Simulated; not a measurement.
trans-MnH(PMe3)(CO)4 (C7H10MnO4P), relaxed as a triplet with UKS PBE-D4/def2-SVP, starting from the PBE-D4/def2-SVP geometry of the neutral singlet. Force threshold 0.03 eV/Å.

The name describes the singlet; other states may take another shape. At PBE-D4/def2-SVP a singlet of charge 0 lies 2.62 eV below the triplet, each at its own geometry.

Start:

| atom | x (Å) | y (Å) | z (Å) |
| --- | --- | --- | --- |
| Mn1 | 0.604 | 1.435 | 0.396 |
| H2 | 1.130 | 2.855 | 0.786 |
| P3 | -0.218 | -0.602 | -0.164 |
| C4 | -1.384 | -1.327 | 1.069 |
| C5 | -1.214 | -0.629 | -1.717 |
| C6 | 0.969 | -1.986 | -0.438 |
| H7 | -1.781 | -2.306 | 0.732 |
| H8 | -2.226 | -0.625 | 1.228 |
| H9 | -0.856 | -1.455 | 2.033 |
| H10 | -2.052 | 0.089 | -1.623 |
| H11 | -0.574 | -0.304 | -2.561 |
| H12 | -1.618 | -1.640 | -1.928 |
| H13 | 1.669 | -1.718 | -1.253 |
| H14 | 1.563 | -2.151 | 0.482 |
| H15 | 0.436 | -2.920 | -0.704 |
| C16 | 2.295 | 0.765 | 0.319 |
| O17 | 3.365 | 0.314 | 0.263 |
| C18 | -1.125 | 1.996 | 0.442 |
| O19 | -2.244 | 2.319 | 0.461 |
| C20 | 0.846 | 2.244 | -1.206 |
| O21 | 1.033 | 2.837 | -2.189 |
| C22 | 0.657 | 1.378 | 2.206 |
| O23 | 0.726 | 1.428 | 3.366 |

**Question.** Estimate the energy that the relaxation releases and the steps that it takes.

**Answer.** 1.07 eV, in 15 steps; 84 s on 6 threads of Intel Xeon on a shared host. No frequencies were taken in this run, so the end may be a saddle point.

**Question.** Does the start keep its bonding and symmetry?

**Answer.** By distances, no bond broke or formed. The bond that changes most is Mn1–C22, from 1.81 to 2.00 Å (atoms count from 1). Point group Cs at the start, Cs at the end, both within 0.05 Å.

**Question.** Predict the relaxed structure.

**Answer.** 
Cartesian coordinates in Å:
```
Mn 0.603 1.453 0.400
H 1.147 2.873 0.791
P -0.272 -0.693 -0.191
C -1.428 -1.406 1.053
C -1.255 -0.707 -1.747
C 0.945 -2.051 -0.455
H -1.791 -2.409 0.749
H -2.289 -0.722 1.178
H -0.908 -1.481 2.028
H -2.116 -0.018 -1.636
H -0.624 -0.331 -2.577
H -1.623 -1.723 -1.992
H 1.644 -1.756 -1.263
H 1.537 -2.189 0.472
H 0.456 -3.010 -0.724
C 2.382 1.031 0.391
O 3.522 0.804 0.397
C -1.014 2.296 0.525
O -2.025 2.866 0.614
C 0.746 1.991 -1.525
O 1.072 2.814 -2.281
C 0.533 1.006 2.353
O 0.758 1.362 3.439
```
Bond lengths: 4 × C–O 1.16 Å; 4 × C–Mn 1.83 to 2.00 Å; 3 × C–P 1.84 Å; 1 × Mn–P 2.39 Å; 9 × C–H 1.11 Å; 1 × H–Mn 1.57 Å.
